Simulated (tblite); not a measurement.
Record of a relaxation.

Species: CH13BN2Si3.
SMILES with atom numbers: `[CH3:1][NH:2][B:3]([SiH3:4])[N:5]([SiH3:6])[SiH3:7]` (hydrogens: H8, H9, H10 on C1; H11 on N2; H12, H13, H14 on Si4; H15, H16, H17 on Si6; H18, H19, H20 on Si7)

Computed with GFN2-xTB (tblite), gas phase: L-BFGS steps from a force-field or distance-geometry start until the largest atomic force falls under 0.01 eV/Å. 6 of its 228 geometries are shown.

Step 0: E = -573.4148 eV, largest atomic force 3.743 eV/Å
```
atom  x, y, z in Å  |  force x, y, z in eV/Å
C1     -2.188    1.021   -0.860   -1.490   0.813  -0.276
N2     -1.008    0.228   -0.939    2.549   0.503   2.694
B3     -0.326    0.029    0.438    0.258  -1.854  -2.977
Si4    -1.440   -0.866    1.758    0.534   0.387   0.249
N5      1.117   -0.443    0.386   -0.650   1.535  -0.856
Si6     2.283    0.850    0.709    0.264  -0.698   0.314
Si7     1.525   -1.189   -1.177   -0.030  -0.553   0.463
H8     -2.092    1.874   -0.129   -0.405  -0.733  -0.453
H9     -3.084    0.385   -0.633    0.745   0.591   0.086
H10    -2.379    1.480   -1.840   -0.116  -0.059   0.114
H11    -0.364    0.619   -1.638   -0.461  -0.394   0.360
H12    -0.785   -0.629    3.067   -0.399  -0.231   0.107
H13    -2.835   -0.396    1.755   -0.037  -0.187   0.242
H14    -1.411   -2.327    1.480   -0.138   0.294   0.142
H15     2.113    1.946   -0.254   -0.042   0.181   0.105
H16     2.282    1.303    2.113   -0.333  -0.078  -0.275
H17     3.636    0.289    0.469   -0.308   0.091   0.052
H18     0.583   -2.305   -1.460    0.261   0.463   0.158
H19     1.461   -0.144   -2.214    0.217  -0.248  -0.186
H20     2.907   -1.716   -1.033   -0.419   0.177  -0.062
```

Step 45: E = -574.8397 eV, largest atomic force 0.079 eV/Å
```
atom  x, y, z in Å  |  force x, y, z in eV/Å
C1     -2.320    1.097   -0.867    0.001  -0.027  -0.024
N2     -0.925    0.719   -0.780    0.005   0.011   0.016
B3     -0.299   -0.070    0.174   -0.027   0.014  -0.048
Si4    -1.231   -0.843    1.712   -0.009  -0.054   0.034
N5      1.145   -0.295   -0.019    0.011   0.013   0.021
Si6     2.220    0.816    0.756    0.024   0.015   0.016
Si7     1.622   -1.340   -1.315   -0.001   0.027  -0.009
H8     -2.534    1.981   -0.255    0.003  -0.031  -0.063
H9     -2.941    0.274   -0.517   -0.039   0.038   0.057
H10    -2.589    1.311   -1.901   -0.004   0.032  -0.004
H11    -0.354    1.148   -1.496   -0.016  -0.006  -0.020
H12    -0.570   -0.578    3.000   -0.007   0.005   0.036
H13    -2.616   -0.370    1.928    0.034   0.011   0.007
H14    -1.389   -2.308    1.680    0.013  -0.011  -0.025
H15     2.244    2.110    0.050    0.005   0.017   0.003
H16     1.746    1.042    2.125   -0.019  -0.013  -0.020
H17     3.553    0.225    0.727    0.038  -0.029   0.007
H18     0.584   -2.369   -1.426   -0.002  -0.005  -0.012
H19     1.728   -0.627   -2.603   -0.007  -0.012   0.009
H20     2.923   -1.911   -0.976   -0.002   0.005   0.020
```

Step 91: E = -574.8868 eV, largest atomic force 0.031 eV/Å
```
atom  x, y, z in Å  |  force x, y, z in eV/Å
C1     -2.358    1.093   -0.895    0.016   0.001   0.022
N2     -0.964    0.730   -0.778   -0.001  -0.009  -0.017
B3     -0.310   -0.018    0.189   -0.006  -0.005  -0.007
Si4    -1.185   -0.881    1.715    0.005  -0.001   0.000
N5      1.134   -0.230   -0.021   -0.007   0.001  -0.003
Si6     2.247    0.786    0.833   -0.004  -0.012  -0.001
Si7     1.604   -1.238   -1.348    0.005   0.003   0.004
H8     -2.468    2.179   -0.965   -0.006   0.013  -0.019
H9     -2.901    0.746   -0.020   -0.010  -0.029   0.006
H10    -2.805    0.643   -1.786   -0.002   0.005  -0.004
H11    -0.416    1.088   -1.550    0.005   0.009  -0.012
H12    -0.471   -0.765    2.997   -0.004  -0.009   0.005
H13    -2.551   -0.416    2.038   -0.005   0.012   0.015
H14    -1.368   -2.332    1.513    0.001   0.010   0.016
H15     2.468    2.048    0.103    0.008   0.000   0.004
H16     1.656    1.093    2.138   -0.004   0.002  -0.004
H17     3.511    0.065    0.962   -0.003  -0.009  -0.007
H18     0.539   -2.231   -1.520    0.013   0.011  -0.009
H19     1.756   -0.486   -2.609    0.000   0.006   0.012
H20     2.878   -1.861   -0.998   -0.001   0.003  -0.002
```

Step 136: E = -574.9482 eV, largest atomic force 0.075 eV/Å
```
atom  x, y, z in Å  |  force x, y, z in eV/Å
C1     -2.494    0.681   -0.985   -0.041   0.019   0.008
N2     -1.084    0.389   -0.910    0.004   0.042  -0.004
B3     -0.320   -0.052    0.165    0.007   0.007   0.017
Si4    -1.119   -0.516    1.898    0.022   0.015   0.008
N5      1.113   -0.195   -0.077    0.008   0.033   0.025
Si6     2.271    0.466    1.040    0.017   0.003  -0.035
Si7     1.706   -0.777   -1.603    0.009  -0.039   0.021
H8     -2.649    1.740   -1.218   -0.048  -0.026   0.005
H9     -2.967    0.463   -0.030    0.007  -0.016  -0.011
H10    -2.980    0.085   -1.763    0.006  -0.011   0.010
H11    -0.610    0.606   -1.778   -0.017   0.000   0.019
H12    -0.181   -0.754    3.011   -0.038  -0.027  -0.043
H13    -2.063    0.472    2.460   -0.008   0.065  -0.007
H14    -1.940   -1.740    1.860   -0.029  -0.063  -0.022
H15     3.005    1.555    0.379    0.013  -0.018  -0.012
H16     1.518    1.027    2.159    0.063   0.005   0.041
H17     3.211   -0.583    1.444   -0.023   0.003   0.007
H18     0.638   -1.547   -2.242   -0.027  -0.016  -0.003
H19     2.093    0.340   -2.478    0.038  -0.007  -0.018
H20     2.849   -1.649   -1.337    0.039   0.033  -0.004
```

Step 182: E = -574.9793 eV, largest atomic force 0.026 eV/Å
```
atom  x, y, z in Å  |  force x, y, z in eV/Å
C1     -2.557    0.517   -0.980   -0.011   0.011  -0.004
N2     -1.120    0.394   -0.924    0.000  -0.006  -0.005
B3     -0.312    0.017    0.147    0.004  -0.012   0.023
Si4    -1.118   -0.391    1.891    0.011  -0.016  -0.008
N5      1.119   -0.091   -0.101   -0.008   0.009   0.001
Si6     2.307    0.377    1.085    0.001  -0.006  -0.021
Si7     1.739   -0.639   -1.633   -0.003   0.010   0.006
H8     -2.849    1.534   -1.262    0.004  -0.019  -0.006
H9     -2.984    0.293   -0.005    0.002  -0.001  -0.013
H10    -2.981   -0.176   -1.715    0.012   0.018   0.014
H11    -0.688    0.613   -1.812    0.011   0.002  -0.001
H12    -0.218   -0.898    2.940    0.003   0.002  -0.010
H13    -1.810    0.749    2.529    0.000   0.000   0.005
H14    -2.174   -1.427    1.825   -0.002   0.012   0.005
H15     3.248    1.301    0.440    0.002  -0.006   0.002
H16     1.631    1.065    2.182   -0.007  -0.001   0.000
H17     3.027   -0.813    1.552   -0.004   0.007   0.004
H18     0.685   -1.398   -2.311   -0.011  -0.005  -0.002
H19     2.159    0.494   -2.470   -0.017   0.005  -0.001
H20     2.888   -1.509   -1.382    0.014  -0.002   0.011
```

Step 227: E = -574.9836 eV, largest atomic force 0.008 eV/Å
```
atom  x, y, z in Å  |  force x, y, z in eV/Å
C1     -2.552    0.509   -1.003   -0.003   0.000  -0.003
N2     -1.117    0.373   -0.934   -0.003   0.001  -0.002
B3     -0.314    0.010    0.146   -0.004  -0.002   0.004
Si4    -1.105   -0.386    1.897   -0.003  -0.003   0.004
N5      1.118   -0.089   -0.097   -0.003   0.000  -0.002
Si6     2.295    0.350    1.111   -0.002  -0.001   0.006
Si7     1.728   -0.605   -1.645    0.000   0.002  -0.007
H8     -2.833    1.523   -1.303    0.004  -0.002   0.001
H9     -2.989    0.302   -0.029    0.004   0.000   0.003
H10    -2.976   -0.191   -1.731    0.002   0.000   0.000
H11    -0.676    0.582   -1.820    0.003   0.002  -0.001
H12    -0.214   -1.028    2.879    0.001   0.003   0.001
H13    -1.648    0.788    2.613    0.001  -0.002  -0.004
H14    -2.265   -1.306    1.845    0.005   0.006   0.000
H15     3.308    1.195    0.469   -0.002   0.000  -0.002
H16     1.619    1.113    2.158    0.000  -0.001   0.002
H17     2.929   -0.857    1.651   -0.003  -0.002  -0.003
H18     0.735   -1.495   -2.254    0.001   0.001   0.002
H19     1.971    0.546   -2.530    0.000  -0.002   0.000
H20     2.982   -1.325   -1.426    0.001   0.002   0.000
```

Task: Summarise the path.

Result: The energy falls by 1.5688 eV from step 0 to step 227; nine tenths of that is first reached at step 33. It never rises by more than 0.2 meV. The largest force goes from 3.743 to 0.008 eV/Å. Among the bonds N2–B3 changes most, from 1.549 to 1.393 Å; the atoms move by 1.063 Å rms after alignment.

What follows is the cost of the whole relaxation. Hardware: an Arm Neoverse V2 with one thread, no GPU, shared host with 192 logical CPUs at a one-minute load of 73. Cost: 1.9 s of wall time.
